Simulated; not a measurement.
Task: These are the eigenvalues of the occupied orbitals of an atom or ion with whole-number occupations (eV). Calculated with a radial shooting solver on a logarithmic mesh with Libxc functionals: scalar-relativistic Kohn-Sham, r2SCAN, spin-unpolarised, spherical densities, finite nucleus; meta-GGA in the generalised Kohn-Sham scheme; Fermi nuclear charge, rms radius of each element as measured or else 0.836 A^(1/3) + 0.57 fm.

| orbital | eigenvalue |
|---|---|
| 1s | -139144.5 |
| 2s | -26823.32 |
| 2p | -21660.28 |
| 3s | -6950.738 |
| 3p | -5537.407 |
| 3d | -4443.634 |
| 4s | -1859.019 |
| 4p | -1397.484 |
| 4d | -978.6576 |
| 4f | -553.0836 |
| 5s | -432.3528 |
| 5p | -285.6181 |
| 5d | -142.5247 |
| 6s | -66.2442 |
| 6p | -31.2851 |
| 5f | -11.9549 |
| 7s | -6.2217 |
| 7p | -1.9281 |

Which element is it, and in what charge state? The configuration may be excited.

Result: Z = 99, einsteinium, charge 0: Es in [Rn] 5f10 7s2 7p1. The list shows which subshells hold electrons but not how many an open one holds; the 1s level, -5113.5 hartree, gives Z - s = 101.1 by -(Z - s)^2/2, which with screening and relativity narrows Z to a few neighbours, and the depths of the outer levels then fix element, charge and occupations together.

The run behind this needed 0.23 s on one thread (processor not recorded).
